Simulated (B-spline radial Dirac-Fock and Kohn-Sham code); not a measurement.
# Levels of muonic ²²²Fr

Nucleus: ²²²Fr, Fermi distribution (skin thickness 2.3 fm), rms radius 5.689 fm (measured, Angeli and Marinova 2013).

Model: the Dirac equation of a negative muon with reduced mass in the field of a spherical finite nucleus, with the Uehling potential to all orders; nuclear polarisation, deformation, hyperfine structure, self-energy, higher-order vacuum polarisation, relativistic recoil and electron screening are left out. Program: a radial finite-basis atomic code.

```
level  binding (keV)  point nucleus, no QED (keV)  vacuum polarisation (keV)  ⟨r⟩ (fm)
1s1/2          11360                        24010                     70.795       8.1
2s1/2           3954                         6184                     21.301      23.4
2p1/2           5367                         6184                     36.144      14.7
2p3/2           5160                         5462                     33.418      15.4
3s1/2           1955                         2664                      8.437      47.7
3p1/2           2393                         2664                     12.186      36.3
3p3/2           2340                         2449                     11.625      37.1
3d3/2           2454                         2449                     12.360      29.3
3d5/2           2400                         2392                     11.525      30.3
```

Q: By how much does the finite nuclear size lower the 1s binding energy?

A: By 12720 keV, 52.99 % of the point-nucleus value (point value plus vacuum polarisation less the binding energy). The 1s orbit has ⟨r⟩ = 8.1 fm.

Values without a named source are computed, but for edge energies of neutral atoms, which are taken from tables.
